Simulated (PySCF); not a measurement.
PySCF 2.14 output of an unrestricted PBE0 calculation on a single atom or ion in cc-pVDZ-X2C (9s8p6d4f1g, 100 functions), with the spin-free X2C one-electron Hamiltonian (Gaussian nucleus):

```
SCF conv_tol = 1e-09
number electrons alpha = 47  beta = 43
    C. Adamo and V. Barone.,  J. Chem. Phys. 110, 6158 (1999)
    M. Ernzerhof and G. E. Scuseria.,  J. Chem. Phys. 110, 5029 (1999)
cycle= 1 E= -27982.4679820446  delta_E= -0.00845  |g|= 0.0252  |ddm|= 0.345
cycle= 2 E= -27982.4681339672  delta_E= -0.000152  |g|= 0.00933  |ddm|= 0.054
cycle= 3 E= -27982.4681772007  delta_E= -4.32e-05  |g|= 0.00549  |ddm|= 0.0489
cycle= 4 E= -27982.4682086166  delta_E= -3.14e-05  |g|= 0.00168  |ddm|= 0.0331
cycle= 5 E= -27982.4682506604  delta_E= -4.2e-05  |g|= 0.00189  |ddm|= 0.0456
cycle= 6 E= -27982.468085288  delta_E= 0.000165  |g|= 0.00111  |ddm|= 0.344
cycle= 7 E= -27982.4680853621  delta_E= -7.42e-08  |g|= 0.000567  |ddm|= 0.0178
cycle= 8 E= -27982.4680855313  delta_E= -1.69e-07  |g|= 1.93e-05  |ddm|= 0.00212
cycle= 9 E= -27982.4680855281  delta_E= 3.19e-09  |g|= 5.04e-06  |ddm|= 0.0015
cycle= 10 E= -27982.4680855282  delta_E= -3.64e-11  |g|= 1.65e-06  |ddm|= 2.87e-05
converged SCF energy = -27982.4680855282  <S^2> = 6.0007023  2S+1 = 5.0002809
```

The run itself started from symmetry-adapted Hartree-Fock orbitals and held the occupation by maximum overlap, on a logarithmic radial grid, so the iterations belong to that start.

Question: Which element, charge and spin multiplicity is this?

Answer: U²⁺ (uranium, charge +2), multiplicity 5; the state was [Rn] 5f3 7s1, one real determinant (an excited configuration).

⟨L²⟩ = 34.02 against 42 for a pure I term, so this real determinant mixes terms. Spin-orbit coupling, absent here, splits the open shell strongly.
